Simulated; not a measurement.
System: SiH₂Br, charge 0, doublet. SiH2Br (SMILES [SiH2]Br, doublet).
B3LYP-D3(BJ)/def2-TZVP minimum from the program:
```xyz
4

Si    -1.5150     0.0574     0.0113
Br     0.7199     0.0123    -0.0145
H     -1.9740    -0.3425     1.3653
H     -2.0126    -0.8920    -1.0157
```
Charge 0, spin multiplicity 2.

Wanted: atomisation energy (electronic, to ground-state atoms), in kcal/mol. UHF or UKS for unpaired electrons; spin-orbit terms are left out. Cores are frozen in correlated methods (noble-gas shells, and filled d and f shells in the p block). No relativity. CBS(X,Y): correlation extrapolated as X^-3, Hartree-Fock from the larger set. A bracket is a step between two methods taken in the basis named. Double hybrids freeze cores in their MP2 part. Where a partner has so few electrons that a lower coupled-cluster level is exact, that level stands in. Spin-orbit terms, left out, reach several kcal/mol for Br and I, and more for heavier atoms.

CCSD(T)/CBS(def2-TZVPP,def2-QZVPP) + [CCSDT(Q) - CCSD(T)]/def2-TZVPP + [CCSDTQ - CCSDT(Q)]/def2-SVP gives 230.3 kcal/mol.

Task: How far off this value is PBE/def2-TZVPD, in which direction, and how far these levels: B3LYP/def2-TZVPD, PBE0/def2-TZVPD, B2PLYP/def2-TZVPD, CCSD(T)/CBS(def2-TZVPP,def2-QZVPP)?

Result: PBE gives 228.7 kcal/mol, 1.6 kcal/mol below it. Differences of the others: B3LYP/def2-TZVPD -3.5; PBE0/def2-TZVPD -2.3; B2PLYP/def2-TZVPD -5.3; CCSD(T)/CBS(def2-TZVPP,def2-QZVPP) -0.1 kcal/mol.
